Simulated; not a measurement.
The curium ion Cm2+ inside a hard spherical wall (all orbitals vanish at R), configuration held at [Rn] 5f8 and not refilled when levels cross. Calculated with a radial shooting solver on a logarithmic mesh with Libxc functionals: scalar-relativistic Kohn-Sham, LDA (Slater exchange, VWN5 correlation), spin-polarised, spherical densities, point nucleus; open shells are filled with parallel spins first (spin-orbit coupling, left out, can overturn this in heavy ions). Eigenvalues in eV for spin up, with the zero of energy where the potential of the charges vanishes at infinity; a dash marks a level that is unbound or too diffuse for the functional's potential to be trusted. A positive occupied level is held by the wall or, in an anion where self-interaction has pushed it up, behind a barrier. The pressure on the wall is -dE/dV.

R (bohr)  E (hartree)  kinetic (hartree)    e(5d)    e(6s)    e(6p)    e(5f)  e(7s, empty)  e(6d, empty)  pressure (GPa)
free      -31210.0112          37483.265  -131.28  -68.056  -38.313  -18.251       -15.339       -13.770               0
12        -31210.0112          37483.265  -131.28  -68.056  -38.313  -18.251       -15.339       -13.770        < 0.0001
10        -31210.0112          37483.265  -131.28  -68.056  -38.313  -18.251       -15.338       -13.769        < 0.0001
6         -31210.0102          37483.275  -131.22  -68.005  -38.270  -18.195       -14.827       -13.563           0.142
5         -31210.0024          37483.347  -130.95  -67.784  -38.074  -17.947       -13.290       -12.906            1.84
3.5       -31209.7248          37485.365  -127.04  -64.697  -34.925  -14.358         1.380        -6.143             131
3         -31209.0427          37489.504  -121.55  -60.331  -29.826   -9.219        20.181         2.820             621

Time and hardware: 7 timed runs behind this took 0.45 to 0.53 s of wall time each (median 0.5 s), on one thread (processor not recorded).
